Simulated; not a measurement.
Q: Spin polarisation of the 5d5 shell in Os3+. Start: [Xe] 4f14 5d(up 2.5, down 2.5); electrons of 5d are moved from spin down to spin up, other shells keep equal spins. All-electron calculation, scalar-relativistic Kohn-Sham, LDA (Slater exchange, Perdew-Wang correlation), spin-polarised, spherical densities, finite nucleus; Fermi nuclear charge, rms radius of each element as measured or else 0.836 A^(1/3) + 0.57 fm. Program: a radial shooting solver on a logarithmic mesh with Libxc functionals. Estimate the energy gained and the exchange splitting at a moment of 5 Bohr magnetons.

A: At moment 5 the spin-polarisation energy is -4.195 eV and the 5d exchange splitting 3.432 eV, that is 0.686 eV per Bohr magneton; E = -I m^2/4 would give I = 0.671 eV.

Of two timed runs behind this, the shorter needed 0.26 s of wall time and the longer 0.27 s, on one thread (processor not recorded).
